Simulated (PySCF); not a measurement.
Isomers of C11H9N.

All values: PBE0/pcSseg-1 (PySCF) at GFN2-xTB geometries, gas phase, one conformer each.

Question: Rank by the highest IAO charge on any atom, lowest value first.
A. `[cH:1]1[cH:2][cH:3][c:4](-[c:5]2[cH:6][cH:7][n:8][cH:9][cH:10]2)[cH:11][cH:12]1` with C3–C4–C5–C6 -139°
B. `[CH:1]#[C:2]/[C:3]([C:4]#[N:5])=[CH:6]/[CH:7]=[C:8]([CH:9]=[CH2:10])[CH:11]=[CH2:12]` with C3–C6–C7–C8 177°, C7–C8–C9–C10 -165°, C7–C8–C11–C12 -135°
C. `CC#Cc1c(C)cccc1C#N`

Answer: A (+0.157 e), C (+0.181 e), B (+0.209 e).

Question: Rank by LUMO energy, highest first.
A. `[cH:1]1[cH:2][cH:3][c:4](-[c:5]2[cH:6][cH:7][cH:8][n:9][cH:10]2)[cH:11][cH:12]1` with C3–C4–C5–C6 -139°
B. `CC#CC1=C(C)C=CC=C1C#N`
C. `[cH:1]1[cH:2][cH:3][c:4](-[c:5]2[cH:6][cH:7][cH:8][cH:9][n:10]2)[cH:11][cH:12]1` with C3–C4–C5–C6 0°
D. `[CH:1]#[C:2]/[C:3]([C:4]#[N:5])=[CH:6]/[CH:7]=[C:8]([CH:9]=[CH2:10])[CH:11]=[CH2:12]` with C3–C6–C7–C8 177°, C7–C8–C9–C10 -165°, C7–C8–C11–C12 -135°

Answer: A (-1.16 eV), C (-1.36 eV), B (-1.66 eV), D (-2.83 eV).

Question: Rank by HOMO–LUMO gap, lowest first.
A. `[cH:1]1[cH:2][cH:3][c:4](-[c:5]2[cH:6][cH:7][cH:8][n:9][cH:10]2)[cH:11][cH:12]1` with C3–C4–C5–C6 -139°
B. `[CH:1]#[C:2]/[C:3]([C:4]#[N:5])=[CH:6]/[CH:7]=[C:8]([CH:9]=[CH2:10])[CH:11]=[CH2:12]` with C3–C6–C7–C8 177°, C7–C8–C9–C10 -165°, C7–C8–C11–C12 -135°
C. `CC#Cc1c(C)cccc1C#N`

Answer: B (3.64 eV), C (5.29 eV), A (5.77 eV).

All values together:

| SMILES | μ (D) | HOMO (eV) | LUMO (eV) | lowest IAO charge (e) | highest IAO charge (e) | lowest Hirshfeld charge (e) | highest Hirshfeld charge (e) |
| --- | --- | --- | --- | --- | --- | --- | --- |
| CC#Cc1c(C)cccc1C#N | 4.36 | -6.95 | -1.66 | -0.438 (C) | +0.181 (H) | -0.222 (N) | +0.074 (C) |
| c1ccc(-c2ccccn2)cc1 | 1.77 | -6.69 | -1.36 | -0.288 (N) | +0.173 (H) | -0.138 (N) | +0.063 (C) |
| c1ccc(-c2cccnc2)cc1 | 2.33 | -6.92 | -1.16 | -0.273 (N) | +0.160 (H) | -0.163 (N) | +0.055 (H) |
| C#C/C(C#N)=C/C=C(C=C)C=C | 5.19 | -6.47 | -2.83 | -0.290 (C) | +0.209 (H) | -0.213 (N) | +0.099 (H) |
| c1ccc(-c2ccncc2)cc1 | 2.72 | -7.20 | -1.32 | -0.282 (N) | +0.157 (H) | -0.167 (N) | +0.053 (H) |

Conformers: `[cH:1]1[cH:2][cH:3][c:4](-[c:5]2[cH:6][cH:7][cH:8][cH:9][n:10]2)[cH:11][cH:12]1` with C3–C4–C5–C6 0°; `[cH:1]1[cH:2][cH:3][c:4](-[c:5]2[cH:6][cH:7][cH:8][n:9][cH:10]2)[cH:11][cH:12]1` with C3–C4–C5–C6 -139°; `[CH:1]#[C:2]/[C:3]([C:4]#[N:5])=[CH:6]/[CH:7]=[C:8]([CH:9]=[CH2:10])[CH:11]=[CH2:12]` with C3–C6–C7–C8 177°, C7–C8–C9–C10 -165°, C7–C8–C11–C12 -135°; `[cH:1]1[cH:2][cH:3][c:4](-[c:5]2[cH:6][cH:7][n:8][cH:9][cH:10]2)[cH:11][cH:12]1` with C3–C4–C5–C6 -139°.

Cost: 5 timed runs behind this (PBE0/pcSseg-1 NMR shielding; inputs of 21 atoms) took 39 to 83 s of wall time each (median 46 s), on one thread of Arm Neoverse V1 or Arm Neoverse V2 (where recorded). Some hosts were shared with other jobs, which can slow a run.
